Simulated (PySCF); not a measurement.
Job file and geometry (Å, from GFN2-xTB) of an NMR shielding run on `N#C[SiH2]N[SiH2][AsH][SiH3]`, CH$_{9}$AsN$_{2}$Si$_{3}$, GIAO PBE0/pcSseg-1 NMR shielding, non-relativistic, gas phase (PySCF 2.14.0, density-fitted response routines); density fitting, a coarse starting grid and PySCF grid level 2 are the driver's defaults:

```
$ OMP_NUM_THREADS=1 python probes_run.py task.json out

{"job": {"kind": "nmr", "xc": "PBE0", "basis": "pcSseg-1"}, "charge": 0, "multiplicity": 1}
N     -1.825628    -2.524605    -0.174662
C     -2.255566    -1.468993    -0.052582
Si    -2.883555     0.278036     0.156777
N     -1.485420     1.263167    -0.022909
Si     0.176482     0.897480    -0.456301
As     0.911631    -0.985072     0.669432
Si     3.173481    -0.512399     0.437236
H     -3.432085     0.389685     1.512228
H     -3.875533     0.502500    -0.899839
H     -1.689101     2.249506    -0.034589
H      0.239803     0.837386    -1.931012
H      0.873742     2.138336    -0.067326
H      0.916694    -1.832925    -0.567386
H      3.565045     0.039596    -0.869521
H      3.606676     0.464206     1.446222
H      3.975736    -1.726962     0.645271
```

Question: Write the output of this run.

Answer: 
```
coarse grid: 64240 points
cycle   1  E = -3256.2427385164  dE = -3.710e-01  |g| = 8.380e-01  |ddm| = 3.841e+00
cycle   2  E = -3256.1257783176  dE =  1.170e-01  |g| = 1.002e+00  |ddm| = 1.094e+00
cycle   3  E = -3256.2855213254  dE = -1.597e-01  |g| = 3.940e-01  |ddm| = 8.542e-01
cycle   4  E = -3256.3158066376  dE = -3.029e-02  |g| = 1.092e-01  |ddm| = 2.328e-01
cycle   5  E = -3256.3180240810  dE = -2.217e-03  |g| = 3.173e-02  |ddm| = 1.001e-01
cycle   6  E = -3256.3182316045  dE = -2.075e-04  |g| = 3.778e-03  |ddm| = 2.885e-02
cycle   7  E = -3256.3182337110  dE = -2.107e-06  |g| = 1.057e-03  |ddm| = 5.203e-03
final grid: 130392 points
cycle   8  E = -3256.3182855219  dE =  7.822e-08  |g| = 1.439e-03  |ddm| = 3.628e-03
cycle   9  E = -3256.3182848746  dE =  6.473e-07  |g| = 2.369e-03  |ddm| = 3.861e-03
cycle  10  E = -3256.3182858775  dE = -1.003e-06  |g| = 5.713e-04  |ddm| = 1.944e-03
cycle  11  E = -3256.3182859483  dE = -7.083e-08  |g| = 4.875e-05  |ddm| = 4.345e-04
cycle  12  E = -3256.3182859489  dE = -5.812e-10  |g| = 5.858e-06  |ddm| = 6.073e-05
converged SCF energy = -3256.3182859489

GIAO shielding tensors (ppm)
atom      isotropic    diamagn.    paramagn.     s11        s22        s33       span
  0 N     -110.513     337.859    -448.373   -320.139   -289.961    278.560    598.698
  1 C       57.419     266.787    -209.368    -59.703    -46.858    278.818    338.521
  2 Si     411.751     879.379    -467.628    359.415    411.946    463.891    104.476
  3 N      261.571     325.170     -63.599    233.294    239.788    311.630     78.336
  4 Si     372.776     881.698    -508.922    294.126    385.018    439.184    145.058
  5 As    2031.993    2883.807    -851.814   1924.516   1992.678   2178.785    254.269
  6 Si     440.610     879.951    -439.342    419.794    425.465    476.570     56.776
  7 H       26.574      27.460      -0.886     23.385     23.855     32.482      9.098
  8 H       26.598      26.676      -0.078     23.215     23.987     32.592      9.377
  9 H       32.297      31.377       0.920     22.284     29.224     45.383     23.099
 10 H       25.795      30.976      -5.180     20.933     25.167     31.286     10.352
 11 H       26.504      31.022      -4.518     21.456     26.702     31.356      9.900
 12 H       29.519      34.094      -4.575     21.225     25.242     42.089     20.865
 13 H       27.714      28.501      -0.787     23.132     25.861     34.149     11.017
 14 H       27.836      28.852      -1.016     23.927     25.229     34.352     10.425
 15 H       27.631      28.421      -0.790     23.419     24.981     34.494     11.075
```

Relativistic effects, spin–orbit coupling among them, are left out; they matter for As and for the light atoms bonded to it.

Size and cost of the density-fitted run: 209 basis functions, 71 s wall time on 1 thread of an Arm Neoverse N1, shared host; peak memory 1 GiB.
